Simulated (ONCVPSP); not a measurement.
Sm (Z = 62): ONCV pseudisation with PBE, scalar-relativistic reference atom.

ONCVPSP 4.0.1 input, shortened (lines: element, Z, core and valence counts, functional; n l f; lmax; l rc ep ncon nbas qcut; lloc lpopt rc5 dvloc0; l nproj debl; icmod fcfact rcfact), PBE, scalar-relativistic:

```
  Sm 62.00   10    3        4      upf
    1    0    2.00
    2    0    2.00
    2    1    6.00
    3    0    2.00
    3    1    6.00
    3    2   10.00
    4    0    2.00
    4    1    6.00
    4    2   10.00
    4    3    6.00
    5    0    2.00
    5    1    6.00
    6    0    2.00
    2
    0    2.60    0.00    4    8    5.40
    1    1.80    0.00    4    7    5.10
    2    2.30    0.46    4    8    4.90
    4    3    1.60    3.00
    0    2    2.90
    1    3    0.50
    2    2    1.10
    0    0.00    0.00
```

In the p channel the program set the typed energies aside and used -0.854, 0.250, 0.750 Ha. In the d channel the program set the typed energies aside and used 0.050, 1.150 Ha.

All-electron outer shells of the reference configuration (PBE, scalar-relativistic, ld1.x):

| shell | level (eV) | outermost node (bohr) | outermost maximum (bohr) |
| --- | --- | --- | --- |
| 5p | -23.23 | 0.73 | 1.43 |
| 6s | -3.58 | 1.70 | 3.66 |
| 4f | -2.47 | – | 0.61 |

Calculated quality:

```json
{
  "Cutoffs needed": "15 Ha and 42 Ha (the cutoffs (Ha) at which the residual kinetic energy of the hardest occupied pseudo-wave falls to 1 and 0.1 mHa per electron)",
  "Ghost test": "no bound ghost flagged; GHOST(+) flags only above 600 eV",
  "Configuration tests": "tests left out (the all-electron energies of this program are off by 10 to 40 meV for near-neutral 4f atoms)"
}
```

Generation and tests took about 6.3 s on one core of a shared server CPU.
